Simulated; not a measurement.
Correlation energies from several functionals, in hartree. Species: Cu [Ar] 3d10 4s1; C4+ [He]; Cn [Rn] 5f14 6d10 7s2; Ba [Xe] 6s2. All-electron calculation, non-relativistic Kohn-Sham, PBE, spin-polarised, spherical densities, point nucleus. Program: a radial shooting solver on a logarithmic mesh with Libxc functionals. Every spin shell is full or empty, so the densities are truly spherical. Functionals are evaluated on that one density, not self-consistently.

| functional | Cu | C4+ | Cn | Ba |
|---|---|---|---|---|
| PW92 | -2.5436 | -0.17277 | -12.205 | -5.3562 |
| PZ | -2.5387 | -0.17217 | -12.223 | -5.3572 |
| PBE | -1.3411 | -0.046861 | -7.4206 | -3.0091 |
| PBEsol | -1.5388 | -0.060242 | -8.2425 | -3.4026 |
| LYP | -1.3692 | -0.050234 | -6.2578 | -2.8321 |
| P86 | -1.5246 | -0.058157 | -8.2945 | -3.4225 |
| PW91 | -1.4562 | -0.056918 | -7.9250 | -3.2492 |
| AM05 | -2.3404 | -0.15058 | -11.581 | -4.9953 |
| OP (B88) | -1.3182 | -0.071567 | -6.1745 | -2.7457 |
| TPSS | -1.3438 | -0.047842 | -7.4158 | -3.0117 |
| revTPSS | -1.3666 | -0.050113 | -7.4677 | -3.0496 |
| SCAN | -1.3645 | -0.042852 | -7.4755 | -3.0165 |
| r2SCAN | -1.3720 | -0.042852 | -7.4756 | -3.0357 |

Run times: 4 timed runs behind this needed 0.07 to 0.4 s of wall time each, on one thread (processor not recorded).
